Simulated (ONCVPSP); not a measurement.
## Plane-wave convergence, ONCV potential for lutetium (Lu)

Lu (Z = 71), optimised norm-conserving Vanderbilt (ONCV), made with ONCVPSP 4.0.1 (PBE, scalar-relativistic). Core [Kr] 4d10 5s2, reference 4f14 5p6 5d1 6s1.5 6p0.5. Waves: 6s: rc 2.80 bohr, ncon 5, nbas 9, qcut 2.4 1/bohr, 2 projectors, debl 1.2 Ha; 5p+6p: rc 2.00 bohr, ncon 4, nbas 9, qcut 6.2 1/bohr, 2 projectors; 5d: rc 2.55 bohr, ncon 4, nbas 8, qcut 5.7 1/bohr, 2 projectors, debl 3.8 Ha; 4f: rc 0.75 bohr, ncon 5, nbas 10, qcut 23.5 1/bohr, 1 projector. Local part: polynomial inside 0.45 bohr (lpopt 5, dvloc0 0 Ha). Core correction: none.

Task: For each optimised wave give the share of its norm inside rc, the residual kinetic energy above qcut (Ha) and the cutoffs (Ha) for errors of 10, 1, 0.1 and 0.01 mHa per electron.

Result:

```
         wave  norm inside rc  residual KE  10 mHa  1 mHa  0.1 mHa  0.01 mHa
           6s           0.286      3.0e-04     1.4    2.5      5.4      25.2
s projector 2           0.146      9.4e-03     3.0   28.1     36.4      40.4
           5p           0.888      1.9e-06     7.1    9.1     11.2      16.3
           6p           0.024      8.2e-07     4.5    6.9      8.9      14.7
           5d           0.520      4.8e-07     7.3   10.2     12.4      14.1
d projector 2           0.196      7.8e-05    11.1   14.0     16.7      23.7
           4f           0.640      3.0e-05   210.4  238.9    261.5     561.1
```

The occupied waves need 239 Ha and 262 Ha for 1 and 0.1 mHa. Note: ghosts flagged at negative energy: s at -1934.5 eV, s at -435.1 eV, p at -836.2 eV, d at -71.2 eV; GHOST(+) flagged for s at 13.1 eV. A true bound ghost makes a file unfit for plane-wave use. 1 of 4 tests not solved or not reliable.

Timing: the ONCVPSP run behind this needed 6.6 s on one thread (processor not recorded).
